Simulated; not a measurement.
Calculated with an electronic-structure code (gas phase, PBE0-D4/def2-TZVP geometries, no zero-point term in ΔE). CCSD(T)/CBS adds triple-zeta CCSD(T) − MP2 to the extrapolated MP2 energy (def2 sets, frozen cores). Functionals use def2-TZVPP. def2 core potentials past Kr. For Sn outer-core shells are correlated without core-valence functions, which leaves a few kJ/mol of doubt a bond. One conformer a species, not always the lowest.

Consider the ligand exchange at the Si–C bond: `F[CH]([SiH3])[SnH3]` + `B[SiH2]N` → `B[SiH2]N[SiH3]` + `F[CH2][SnH3]`.

`F[CH]([SiH3])[SnH3]`:

Z-matrix (Å, degrees):
```
C
Si 1 1.886
Sn 1 2.179 2 114.0
F 1 1.403 2 110.1 3 121.6
H 1 1.096 2 110.1 3 -120.1
H 2 1.489 1 106.9 3 59.9
H 2 1.485 1 109.9 3 -58.7
H 2 1.486 1 111.5 3 179.8
H 3 1.708 1 109.0 2 -68.8
H 3 1.705 1 109.2 2 51.3
H 3 1.704 1 108.1 2 171.4
```

`B[SiH2]N`:

Cartesian coordinates in Å:
```
B 1.177 1.132 0.155
Si -0.581 0.175 0.143
N -0.389 -1.513 -0.153
H 2.169 0.672 -0.333
H 1.258 2.235 0.611
H -1.399 0.922 -0.876
H -1.324 0.323 1.427
H -1.186 -2.129 -0.129
H 0.276 -1.818 -0.845
```

`B[SiH2]N[SiH3]`:

Z-matrix (Å, degrees):
```
Si
N 1 1.733
B 1 2.003 2 113.1
H 1 1.490 2 107.6 3 124.8
H 1 1.502 2 113.1 3 -118.8
Si 2 1.725 1 128.4 3 -160.0
H 2 1.010 1 115.0 3 29.2
H 3 1.196 1 119.8 2 167.5
H 3 1.198 1 123.0 2 -15.5
H 6 1.491 2 113.5 1 -97.9
H 6 1.485 2 107.3 1 21.7
H 6 1.488 2 110.2 1 141.7
```

`F[CH2][SnH3]`:

```xyz
8

F     1.271   -1.604   -0.164
C     0.002   -1.131    0.131
Sn   -0.061    1.025   -0.102
H    -0.242   -1.414    1.158
H    -0.711   -1.611   -0.544
H     0.323    1.430   -1.713
H    -1.640    1.564    0.269
H     1.059    1.741    0.966
```

```
         level  ΔE (kcal/mol)
        revPBE          -13.6
MP2/def2-TZVPP          -16.4
```

Problem. What does CCSD(T)/CBS give? (Estimate.)

Solution. The program gave: -15.4 kcal/mol. The listed levels differ from it by 1.8, -1.0 kcal/mol.

Largest T1 diagnostic among the species: 0.013.

From r2SCAN to r2SCAN0 (25 % exact exchange), in def2-TZVPP and without D4, ΔE moves by −0.9 kcal/mol. Leaving LDA and LC-ωPBE aside and taking each functional with its dispersion term where it has one, the values, not all of them listed here, spread over 3.6 kcal/mol, from BHLYP-D4 to PBE-D4.

CCSD(T)/CBS has its own doubt, a few kJ/mol and more with outer-core shells, so smaller differences from it don't rank the levels.

Wall-clock times of runs on species here (8 to 12 atoms): PBE-D4/def2-TZVPP single point (4 runs), 1.6 to 2.7 s each; PBE0-D4/def2-TZVPP single point (4 runs), 1.8 to 3.2 s each; LC-wPBE/def2-TZVPP single point (4 runs), 1.8 to 19 s each; PBE0-D4/def2-TZVP relaxation (4 runs), 11 to 44 s each; CCSD(T)/def2-TZVPP single point (4 runs), 33 s to 2.8 min each; PBE0-D4/def2-TZVP vibrational analysis (4 runs), 65 s to 6.5 min each. They ran on 2 to 4 threads of various Arm Neoverse and Intel Xeon processors (where recorded). Some hosts were shared, and the program was a development build.
